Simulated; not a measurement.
Spin polarisation of the 2p5 shell in the neon ion Ne+. Start: [He] 2s2 2p(up 2.5, down 2.5); electrons of 2p are moved from spin down to spin up, other shells keep equal spins. All-electron calculation, scalar-relativistic Kohn-Sham, PBE, spin-polarised, spherical densities, finite nucleus; Fermi nuclear charge, rms radius of each element as measured or else 0.836 A^(1/3) + 0.57 fm. Program: a radial shooting solver on a logarithmic mesh with Libxc functionals. Estimate the energy gained and the exchange splitting at a moment of 1 Bohr magnetons.

Answer. At moment 1 the spin-polarisation energy is -0.506 eV and the 2p exchange splitting 2.025 eV, that is 2.025 eV per Bohr magneton; E = -I m^2/4 would give I = 2.023 eV.

Of two timed runs behind this, the shorter took 0.05 s of wall time and the longer 0.07 s, on one thread (processor not recorded).
